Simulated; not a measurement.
Consider the formal exchange of groups at a C–N bond: `C[NH][Al]([F])[Br]` + `[KH]` → `[CH3][K]` + `[NH2][Al]([F])[Br]`.

Calculated with an electronic-structure code (gas phase, PBE0-D4/def2-TZVP geometries, no zero-point term in ΔE). CBS: MP2 limit from def2 TZ/QZ plus the TZ coupled-cluster correction, frozen cores. Functionals use def2-TZVPP. For Br, K outer-core shells are correlated without core-valence functions, which leaves a few kJ/mol of doubt a bond. Scalar relativity is left out up to krypton. One conformer a species, not always the lowest.

`C[NH][Al]([F])[Br]`:

Cartesian coordinates in Å:
```
C -0.160 -1.083 0.788
N -0.329 0.278 0.316
Al 0.393 1.032 -1.086
F 1.403 0.159 -2.044
Br -0.036 3.168 -1.598
H 0.269 -1.117 1.795
H 0.518 -1.625 0.126
H -1.108 -1.632 0.806
H -0.949 0.819 0.900
```

`[KH]`:

```xyz
2

K    -1.002    0.449    0.273
H     1.002   -0.449   -0.273
```

`[CH3][K]`:

```xyz
5

C     0.107   -0.266   -0.055
K    -0.871    2.173    0.448
H     0.099   -0.493   -1.129
H    -0.478   -1.049    0.446
H     1.144   -0.366    0.290
```

`[NH2][Al]([F])[Br]`:

Z-matrix (Å, degrees):
```
N
Al 1 1.746
H 1 1.007 2 124.6
H 1 1.006 2 124.3 3 180.0
F 2 1.642 1 119.7 3 0.0
Br 2 2.237 1 121.2 3 180.0
```

| level | ΔE (kJ/mol) |
| --- | --- |
| PBE | -47.9 |
| r2SCAN0 | -41.6 |

Task: What does CCSD(T)/CBS give? (Estimate.)

Result: The calculation gave: -50.3 kJ/mol. The listed levels differ from it by 2.4, 8.7 kJ/mol.

Largest T1 diagnostic among the species: 0.017.

Leaving LDA and LC-ωPBE aside and taking each functional with its dispersion term where it has one, the values, not all of them listed here, spread over 23.6 kJ/mol, from B2PLYP to B97M-V. LDA lies +11.5 kJ/mol from PBE without D4. From PBE to PBE0 (25 % exact exchange), in def2-TZVPP and without D4, ΔE moves by +6.1 kJ/mol. The D4 term adds +6.3 kJ/mol with B3LYP and +3.4 kJ/mol with PBE0; it sums over pairs of atoms, weighted by their polarisabilities, and B3LYP, whose exchange is more repulsive, gets the larger term.

B3LYP here is the variant with VWN-RPA as its local correlation; programs differ in this.

CCSD(T)/CBS has its own doubt, a few kJ/mol and more with outer-core shells, so smaller differences from it don't rank the levels.

Wall-clock times of runs on species here (2 to 9 atoms): PBE0-D4/def2-TZVPP single point (4 runs), 0.68 to 2.8 s each; LC-wPBE/def2-TZVPP single point (2 runs), 1 to 3.4 s each; B97M-V/def2-TZVPP single point (4 runs), 3.3 to 7 s each; PBE0-D4/def2-TZVP relaxation (4 runs), 4.9 to 30 s each; CCSD(T)/def2-TZVPP single point (4 runs), 1.5 s to 2.4 min each; PBE0-D4/def2-TZVP vibrational analysis (4 runs), 10 s to 3 min each. They ran on 2 to 4 threads of AMD EPYC 7R13 or virtual AMD Turin (where recorded). Some hosts were shared, so the times are rough. The program was a development build.
